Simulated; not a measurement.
Computed with an electronic-structure code on PBE0-D4/def2-TZVP structures; ΔE is electronic, products minus reactants. CCSD(T)/CBS is the MP2 limit (def2-TZVPP, def2-QZVPP) plus CCSD(T) − MP2 in def2-TZVPP, frozen cores. DFT in def2-TZVPP. B3LYP here is the variant with VWN-RPA as its local correlation; programs differ in this. Scalar relativity is left out up to krypton.

Reaction (ligand exchange at a B–N bond): `B[N](C)[ZnH]` + `FC1N[SiH2]1` → `BN1[SiH2]C1F` + `C[NH][ZnH]`

`B[N](C)[ZnH]`:

```xyz
10

B     1.031    0.904   -0.237
N     0.058   -0.041    0.040
C    -1.315    0.083   -0.399
Zn    0.835   -1.404    1.020
H     2.153    0.701    0.179
H     0.795    1.902   -0.867
H    -1.449    1.009   -0.967
H    -1.610   -0.753   -1.042
H    -2.008    0.103    0.448
H     1.511   -2.504    1.824
```

`FC1N[SiH2]1`:

```xyz
8

F    -0.674    0.965    1.686
C     0.001    0.747    0.503
N     0.721   -0.477    0.442
Si   -0.504   -0.523   -0.743
H     0.521    1.669    0.239
H     1.713   -0.566    0.585
H    -0.172   -0.334   -2.177
H    -1.608   -1.483   -0.536
```

`BN1[SiH2]C1F`:

```xyz
10

B     1.641    0.475   -0.276
N     0.350    0.018    0.002
Si   -0.841   -1.045    0.653
C    -0.964    0.564   -0.259
F    -1.316    0.578   -1.583
H     2.573   -0.189    0.074
H     1.781    1.516   -0.850
H    -0.952   -1.145    2.124
H    -1.098   -2.310   -0.064
H    -1.175    1.537    0.180
```

`C[NH][ZnH]`:

Cartesian coordinates in Å:
```
C 0.828 -0.050 0.701
N -0.433 0.365 0.134
Zn -1.207 -0.188 -1.405
H 0.717 -0.516 1.690
H 1.312 -0.792 0.061
H 1.540 0.780 0.810
H -0.897 1.050 0.708
H -1.861 -0.650 -2.699
```

```tsv
level	ΔE (kJ/mol)	difference from CCSD(T)/CBS
PBE-D4	32.4	1.2
PBE0-D4	32.1	0.9
B3LYP-D4	26.8	-4.4
ωB97X-V	28.6	-2.6
ωB97M-V	31.0	-0.2
r2SCAN	32.2	1.0
PBE0	32.0	0.8
B3LYP	26.3	-4.9
HF/def2-TZVPP	20.2	-11.0
MP2/def2-TZVPP	32.3	1.1
SCS-MP2/def2-TZVPP	29.9	-1.3
CCSD/def2-TZVPP	30.9	-0.3
MP2/def2-QZVPP	31.1	-0.1
SCS-MP2/def2-QZVPP	28.7	-2.5
HF/CBS(def2)	20.2	-11.0
CCSD/CBS(def2)	28.9	-2.3
CCSD(T)/CBS	31.2	0
```

Largest T1 diagnostic among the species: 0.016.

In def2-TZVPP, CCSD(T) changes the Hartree–Fock value by +13.0 kJ/mol (the triples alone add +2.3 kJ/mol) and MP2 changes it by +12.0 kJ/mol.

CCSD(T)/CBS has its own doubt, a few kJ/mol, so smaller differences from it don't rank the levels.

Wall-clock times of runs on species here (8 to 10 atoms): PBE-D4/def2-TZVPP single point (4 runs), 1.4 to 2.5 s each on 2 to 4 threads; B3LYP-D4/def2-TZVPP single point (4 runs), 2.5 to 4.3 s each on 2 to 4 threads; B97M-V/def2-TZVPP single point (2 runs), 4.1 to 9.5 s each on 2 threads; wB97M-V/def2-TZVPP single point (4 runs), 5.5 to 11 s each on 2 to 4 threads; PBE0-D4/def2-TZVP relaxation (4 runs), 19 to 71 s each on 2 to 4 threads; PBE0-D4/def2-TZVP vibrational analysis (2 runs), 59 to 98 s each on 2 threads. They ran on various AMD EPYC, Arm Neoverse and Intel Xeon processors. The hosts were shared with other jobs. The program was a development build.
